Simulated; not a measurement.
A set of 12 reactions (group exchange), with CCSD(T)/CBS values in kJ/mol:

| reaction | ΔE |
| --- | --- |
| `C[Se][SiH](F)Cl` + `C[SiH3]` → `C[SiH2][Se]C` + `F[SiH2]Cl` | 0.3 |
| `COBCCl` + `CCC[SiH2]S` → `S[SiH2]BCCl` + `CCCOC` | 217.6 |
| `C=CN([SiH3])[SiH2]Cl` + `C1CC1` → `C=CC1CC1` + `[SiH3]N[SiH2]Cl` | -39.8 |
| `[SiH3]N[CH2][GeH3]` + `CC` → `C[CH2][GeH3]` + `CN[SiH3]` | -2.8 |
| `F[BH][GeH2][F]` + CH₄ → `[CH3][GeH2][F]` + `BF` | -12.8 |
| `CB(F)[SiH2][AlH2]` + `C#C` → `C#C[SiH2]B(C)F` + `[AlH3]` | -20.4 |
| `C[SiH2][SiH](F)Cl` + `BC` → `CB[SiH2]C` + `F[SiH2]Cl` | 16.4 |
| `[CH3][AlH][CH2]CCl` + `OBOCF` → `[CH3][AlH][BH]O` + `FCOCCCl` | 247.9 |
| `SC[SiH2][SeH]` + CH₃NH₂ → `[SiH3]CS` + `NC[SeH]` | 107.0 |
| `C=NB[SiH3]` + `Cl[B](Cl)[GeH3]` → `[SiH3][GeH2][B](Cl)Cl` + `BN=C` | -31.3 |
| `BB(N)O` + CH₃NH₂ → `NCB(N)O` + BH₃ | -35.6 |
| `C[Si](C)([SiH3])Cl` + `C#C` → `C#C[Si](C)(C)Cl` + SiH₄ | -47.2 |

Isolated molecules relaxed with PBE0-D4/def2-TZVP; ΔE leaves out vibrations. CCSD(T)/CBS is the MP2 limit (def2-TZVPP, def2-QZVPP) plus CCSD(T) − MP2 in def2-TZVPP, frozen cores. This one scheme is used for every species. Functionals use def2-TZVPP. B3LYP here is the variant with VWN-RPA as its local correlation; programs differ in this. For Ge, Se outer-core shells are correlated without core-valence functions, which leaves a few kJ/mol of doubt a bond. Scalar relativity is left out up to krypton. Each species was taken in one conformer, which may not be the lowest. Close contacts that the SMILES don't draw, and that count in the energies: Cl···B 2.14 Å in `S[SiH2]BCCl`.

Q: Give the mean, mean absolute and largest difference (level minus CCSD(T)/CBS, kJ/mol) for: PBE-D4, r2SCAN-D4, PBE0-D4, B3LYP-D4, ωB97X-V, ωB97M-V, PBE, HF/def2-TZVPP, MP2/def2-TZVPP, CCSD/def2-TZVPP, HF/def2-QZVPP, MP2/def2-QZVPP, SCS-MP2/def2-QZVPP, HF/CBS(def2). (Estimate.)

A: Computed: 
```tsv
level	mean	mean absolute	largest
PBE-D4	3.2	8.6	-18.3
r2SCAN-D4	2.2	3.4	8.1
PBE0-D4	2.4	5.2	-12.3
B3LYP-D4	1.8	2.8	6.7
ωB97X-V	-0.2	2.7	-7.7
ωB97M-V	-0.1	2.3	-5.3
PBE	2.8	8.2	-15.8
HF/def2-TZVPP	-2.3	6.9	22.2
MP2/def2-TZVPP	-1.8	4.6	11.0
CCSD/def2-TZVPP	-1.1	2.0	-4.9
HF/def2-QZVPP	-2.2	7.5	23.6
MP2/def2-QZVPP	-1.2	4.6	12.8
SCS-MP2/def2-QZVPP	-2.1	4.2	-12.2
HF/CBS(def2)	-2.2	7.6	23.8
```

The largest T1 diagnostic in the set is 0.017, for `C=NB[SiH3]` (customary mark 0.02).

CCSD(T)/CBS is a level of theory with its own doubt, and the functionals carry their triple-zeta basis error, so these figures describe this set and don't rank the functionals.

Wall times of runs on species here (4 to 15 atoms): PBE-D4/def2-TZVPP single point (45 runs), 0.3 to 5 s each on 2 to 4 threads, plus one NVIDIA H100 GPU for 5 of the runs; B97M-V/def2-TZVPP single point (32 runs), 0.85 to 19 s each on 2 to 4 threads; wB97M-V/def2-TZVPP single point (45 runs), 0.9 to 23 s each on 2 to 4 threads, plus one NVIDIA H100 GPU for 5 of the runs; PBE0-D4/def2-TZVP vibrational analysis (32 runs), 1.7 s to 5.1 min each on 2 to 4 threads. They ran on various AMD EPYC, Arm Neoverse and Intel Xeon processors (where recorded). Some hosts and some GPUs were shared, so the times are rough. The program was a development build.
